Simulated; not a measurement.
Consider the redistribution: `C[O][Mg][Cl]` + `[F][Zn][O][SiH3]` → `C[O][Mg][O][SiH3]` + `[F][Zn][Cl]`.

Calculated with an electronic-structure code (gas phase, PBE0-D4/def2-TZVP geometries, no zero-point term in ΔE). CBS: MP2 limit from def2 TZ/QZ plus the TZ coupled-cluster correction, frozen cores. DFT in def2-TZVPP. B3LYP here is the variant with VWN-RPA as its local correlation; programs differ in this. HSE06 is defined as in plane-wave codes. For Mg outer-core shells are correlated without core-valence functions, which leaves a few kJ/mol of doubt a bond. Scalar relativity is left out up to krypton. Each species was taken in one conformer, which may not be the lowest.

`C[O][Mg][Cl]`:

Cartesian coordinates in Å:
```
C 0.644 0.545 0.891
O -0.080 -0.063 -0.110
Mg -0.997 -0.842 -1.380
Cl -2.138 -1.811 -2.959
H 1.327 1.307 0.491
H -0.011 1.044 1.619
H 1.255 -0.180 1.447
```

`[F][Zn][O][SiH3]`:

```xyz
7

F     2.358    2.636   -1.183
Zn    1.492    1.256   -0.587
O     0.688   -0.169    0.023
Si   -0.784   -0.780    0.355
H    -0.622   -2.159    0.885
H    -1.495    0.046    1.373
H    -1.637   -0.830   -0.866
```

`C[O][Mg][O][SiH3]`:

```xyz
11

C    -3.065    0.653   -0.928
O    -1.773    0.380   -0.536
Mg   -0.131    0.026   -0.041
O     1.546   -0.334    0.465
Si    3.057   -0.651    0.926
H    -3.131    1.607   -1.471
H    -3.462   -0.127   -1.593
H    -3.745    0.722   -0.067
H     3.148   -0.836    2.405
H     3.572   -1.898    0.285
H     3.984    0.459    0.556
```

`[F][Zn][Cl]`:

Cartesian coordinates in Å:
```
F -0.894 1.618 0.083
Zn -0.054 0.097 0.005
Cl 0.948 -1.715 -0.088
```

| level | ΔE (kcal/mol) | difference from CCSD(T)/CBS |
| --- | --- | --- |
| LDA (SPW92) | -5.7 | 1.9 |
| PBE-D4 | -5.7 | 1.9 |
| revPBE-D4 | -5.8 | 1.8 |
| BLYP-D4 | -5.7 | 1.9 |
| r2SCAN-D4 | -5.9 | 1.7 |
| B97M-V | -5.6 | 2.0 |
| PBE0-D4 | -6.2 | 1.4 |
| B3LYP-D4 | -6.1 | 1.5 |
| r2SCANh-D4 | -6.1 | 1.5 |
| r2SCAN0-D4 | -6.4 | 1.2 |
| HSE06-D4 | -6.1 | 1.5 |
| BHLYP-D4 | -6.4 | 1.2 |
| ωB97X-V | -5.6 | 2.0 |
| ωB97M-V | -6.2 | 1.4 |
| B2PLYP | -5.8 | 1.8 |
| PBE | -5.8 | 1.8 |
| revPBE | -5.8 | 1.8 |
| r2SCAN | -5.9 | 1.7 |
| B3LYP | -6.2 | 1.4 |
| r2SCANh | -6.1 | 1.5 |
| r2SCAN0 | -6.4 | 1.2 |
| HSE06 | -6.1 | 1.5 |
| BHLYP | -6.5 | 1.1 |
| CAM-B3LYP | -5.9 | 1.7 |
| LC-ωPBE | -5.7 | 1.9 |
| RPA@PBE/def2-TZVPP | -5.2 | 2.4 |
| HF/def2-SVP | -4.9 | 2.7 |
| MP2/def2-SVP | -3.1 | 4.5 |
| CCSD(T)/def2-SVP | -3.2 | 4.4 |
| HF/def2-TZVPP | -6.6 | 1.0 |
| MP2/def2-TZVPP | -5.5 | 2.1 |
| SCS-MP2/def2-TZVPP | -5.5 | 2.1 |
| CCSD/def2-TZVPP | -5.9 | 1.7 |
| CCSD(T)/def2-TZVPP | -5.7 | 1.9 |
| HF/def2-QZVPP | -6.9 | 0.7 |
| MP2/def2-QZVPP | -6.7 | 0.9 |
| SCS-MP2/def2-QZVPP | -6.7 | 0.9 |
| HF/CBS(def2) | -6.9 | 0.7 |
| MP2/CBS(def2) | -7.4 | 0.2 |
| CCSD/CBS(def2) | -7.8 | -0.2 |
| CCSD(T)/CBS | -7.6 | 0 |

Largest T1 diagnostic among the species: 0.017.

Leaving LDA and LC-ωPBE aside and taking each functional with its dispersion term where it has one, the values spread over 0.8 kcal/mol, from BHLYP-D4 to ωB97X-V. In def2-TZVPP, CCSD(T) changes the Hartree–Fock value by +0.9 kcal/mol (the triples alone add +0.2 kcal/mol) and MP2 by +1.1 kcal/mol. At CCSD(T), def2-SVP lies +4.4 kcal/mol from the extrapolated value and def2-TZVPP +1.9 kcal/mol.

Wall-clock times of runs on species here (3 to 11 atoms): BLYP-D4/def2-TZVPP single point (4 runs), 0.6 to 2.1 s each; LC-wPBE/def2-TZVPP single point (4 runs), 0.8 to 2.5 s each; r2SCAN-D4/def2-TZVPP single point (4 runs), 1.2 to 4.9 s each; CCSD(T)/def2-SVP single point (2 runs), 0.9 to 7.5 s each; MP2/def2-QZVPP single point (2 runs), 4.8 to 22 s each; CCSD(T)/def2-TZVPP single point (2 runs), 12 s to 4 min each. They ran on 4 threads of Arm Neoverse V1 or Intel Xeon 6975P-C (where recorded). Some hosts were shared with other jobs. The program was a development build.
